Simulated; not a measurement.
Reactions of C$_{3}$H$_{9}$NSi (`C=C[SiH2]CN`).

Isolated molecules relaxed with PBE0-D4/def2-TZVP; ΔE leaves out vibrations. CCSD(T)/CBS adds triple-zeta CCSD(T) − MP2 to the extrapolated MP2 energy (def2 sets, frozen cores). This one scheme is used for every species. DFT in def2-TZVPP. B3LYP here is the variant with VWN-RPA as its local correlation; programs differ in this. Elements past krypton have def2 core potentials. For As, Ge, In outer-core shells are correlated without core-valence functions, which leaves a few kJ/mol of doubt a bond. Scalar relativity is left out up to krypton. One conformer a species, not always the lowest.

| reaction | CCSD(T)/CBS(def2) (kcal/mol) |
| --- | --- |
| `C=C[SiH2]CN` + `COC=O` → `NC[SiH3]` + methyl acrylate | -0.1 |
| `C=C[SiH2]CN` + `F[CH2][InH2]` → `NC[SiH2]F` + `C=C[CH2][InH2]` | -57.1 |
| `C=C[SiH2]CN` → `C=C([SiH3])NC` | 5.4 |
| `C=C[SiH2]CN` + `[SiH3]N[AsH2]` → `C=C[SiH2][AsH2]` + `NCN[SiH3]` | ? |
| `C=C[SiH2]CN` → `C=CN(C)[SiH3]` | -9.6 |
| `C=C[SiH2]CN` → `C=CCN` + `[SiH2]` | 59.6 |
| `C=C[SiH2]CN` + H₂O → `NC[SiH2]O` + ethylene | ? |
| `C=C[SiH2]CN` → `C=CCN[SiH3]` | -9.0 |
| `C=C[SiH2]CN` + `[SH][GeH3]` → `C=C[SiH3]` + `NC[S][GeH3]` | ? |
| `C=C[SiH2]CN` + `[SiH3][O][GeH3]` → `C=C[SiH2]O[SiH3]` + `N[CH2][GeH3]` | -17.1 |

Task: Fill in the missing values. (Best estimate.)

Result: the program gave: `C=C[SiH2]CN` + `[SiH3]N[AsH2]` → `C=C[SiH2][AsH2]` + `NCN[SiH3]`: -6.3 kcal/mol; `C=C[SiH2]CN` + H₂O → `NC[SiH2]O` + ethylene: -23.1 kcal/mol; `C=C[SiH2]CN` + `[SH][GeH3]` → `C=C[SiH3]` + `NC[S][GeH3]`: +4.8 kcal/mol.

Largest T1 diagnostic: 0.015, for `COC=O`.

Wall-clock times of runs on species here (3 to 14 atoms): PBE0-D4/def2-TZVPP single point (24 runs), 0.2 to 5.5 s each; PBE0-D4/def2-TZVP relaxation (24 runs), 0.8 s to 1.8 min each; CCSD(T)/def2-TZVPP single point (24 runs), 0.3 s to 6.9 min each; PBE0-D4/def2-TZVP vibrational analysis (21 runs), 0.8 s to 6.5 min each. They ran on 2 to 4 threads of various AMD EPYC, Arm Neoverse and Intel Xeon processors (where recorded). Some hosts were shared, so the times are rough. The program was a development build.
